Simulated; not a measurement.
Polarisability of the protactinium ion Pa2+, [Rn] 5f2 6d1, at imaginary frequency. Method: scalar-relativistic Kohn-Sham, LDA (Slater exchange, Perdew-Wang correlation), spin-unpolarised, spherical densities, finite nucleus; Fermi nuclear charge, rms radius 5.6995 fm; computed with a radial shooting solver on a logarithmic mesh with Libxc functionals. Response by self-consistent Sternheimer equations with the Hartree and adiabatic LDA kernel, the relativistic mass of each level held fixed and spin-orbit coupling left out.

w (hartree)  alpha1(iw) (bohr^3)
0.00266                    24.17
0.0143                     23.88
0.0360                     22.76
0.0697                     20.93
0.118                      18.66
0.186                      16.16
0.280                      13.71
0.413                      11.36
0.605                      9.007
0.892                      6.627
1.35                       4.381
2.12                       2.542
3.59                       1.255
6.94                      0.4727
17.5                      0.1081

Static values: alpha1 = 24.19 bohr^3 (3.584 angstrom^3; uncoupled 40.27). C6 = 175.6, triple-dipole C9 = 2465 atomic units. One-pole (London) frequency 4 C6 / (3 alpha1^2) = 0.400 hartree, against 0.522 for minus the highest occupied eigenvalue.

Time and hardware: the run behind this took 1.3 s on one thread (processor not recorded).
